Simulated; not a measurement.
Gas-phase electronic energies from the program, PBE0-D4/def2-TZVP geometries. CCSD(T)/CBS is the MP2 limit (def2-TZVPP, def2-QZVPP) plus CCSD(T) − MP2 in def2-TZVPP, frozen cores. DFT in def2-TZVPP. B3LYP here is the variant with VWN-RPA as its local correlation; programs differ in this. Elements past krypton have def2 core potentials. For Sn outer-core shells are correlated without core-valence functions, which leaves a few kJ/mol of doubt a bond. Each species was taken in one conformer, which may not be the lowest.

`[OH][SnH]([F])[F]` + `O/C=C\F` → `[F][SnH2][F]` + `OC(O)=CF`  (formal exchange of groups at the Sn–O bond)

`[OH][SnH]([F])[F]`:

```xyz
6

O     0.509    0.778    1.234
Sn   -0.087    0.064   -0.456
F    -1.822   -0.670   -0.188
F     0.959   -1.484   -0.823
H     0.492    0.139    1.952
H    -0.052    1.174   -1.719
```

`O/C=C\F`:

Cartesian coordinates in Å:
```
O -0.344 0.438 1.415
C -0.594 0.163 0.119
C 0.296 -0.261 -0.765
F 1.579 -0.452 -0.387
H 0.590 0.274 1.590
H -1.624 0.319 -0.171
H 0.097 -0.482 -1.802
```

`[F][SnH2][F]`:

Cartesian coordinates in Å:
```
F 1.340 0.057 1.226
Sn -0.094 0.117 -0.032
F -0.079 -1.631 -0.798
H 0.360 1.199 -1.252
H -1.528 0.258 0.856
```

`OC(O)=CF`:

```xyz
8

O     0.222   -1.271   -0.518
C     0.232    0.035   -0.185
O     1.269    0.704   -0.706
C    -0.697    0.625    0.560
F    -1.752   -0.129    0.968
H    -0.526   -1.690   -0.077
H     1.964    0.066   -0.903
H    -0.712    1.659    0.860
```

| level | ΔE (kJ/mol) | difference from CCSD(T)/CBS |
| --- | --- | --- |
| LDA (SPW92) | 55.3 | -37.7 |
| PBE-D4 | 74.8 | -18.2 |
| BLYP | 83.5 | -9.5 |
| B3LYP | 79.0 | -14.0 |
| BHLYP | 76.5 | -16.5 |
| CAM-B3LYP | 75.5 | -17.5 |
| RPA@PBE/def2-TZVPP | 81.8 | -11.2 |
| MP2/def2-SVP | 68.7 | -24.3 |
| SCS-MP2/def2-QZVPP | 96.3 | 3.3 |
| HF/CBS(def2) | 79.7 | -13.3 |
| CCSD(T)/CBS | 93.0 | 0 |

What do rigid-rotor, harmonic-oscillator terms from PBE0-D4/def2-TZVP frequencies (298.15 K, 1 bar) make of the CCSD(T)/CBS value? (Estimate.)

The program gave: ΔZPE = -5.9 kJ/mol, ΔH = +86.0 kJ/mol, ΔS = -14 J/(mol·K), ΔG = +90.1 kJ/mol.

Largest T1 diagnostic among the species: 0.015.

In def2-TZVPP, CCSD(T) changes the Hartree–Fock value by +7.9 kJ/mol (the triples alone add +1.5 kJ/mol) and MP2 changes it by +14.9 kJ/mol. From r2SCAN to r2SCAN0 (25 % exact exchange), in def2-TZVPP and without D4, ΔE moves by −4.2 kJ/mol. Leaving LDA and LC-ωPBE aside and taking each functional with its dispersion term where it has one, the values, not all of them listed here, spread over 14.4 kJ/mol, from PBE0-D4 to B2PLYP. LDA lies −19.5 kJ/mol from PBE without D4.

CCSD(T)/CBS has its own doubt, a few kJ/mol and more with outer-core shells, so smaller differences from it don't rank the levels.

Wall-clock times of runs on species here (5 to 8 atoms): LC-wPBE/def2-TZVPP single point (2 runs), 1.4 to 1.9 s each; PBE-D4/def2-TZVPP single point (4 runs), 0.85 to 2 s each; CCSD(T)/def2-SVP single point (4 runs), 0.85 to 4 s each; MP2/def2-QZVPP single point (4 runs), 4.3 to 13 s each; CCSD(T)/def2-TZVPP single point (4 runs), 5.5 to 90 s each; PBE0-D4/def2-TZVP vibrational analysis (4 runs), 9.5 to 77 s each. They ran on 2 threads of Arm Neoverse V1 or Intel Xeon Platinum 8581C (where recorded). Some hosts were shared, so the times are rough. The program was a development build.
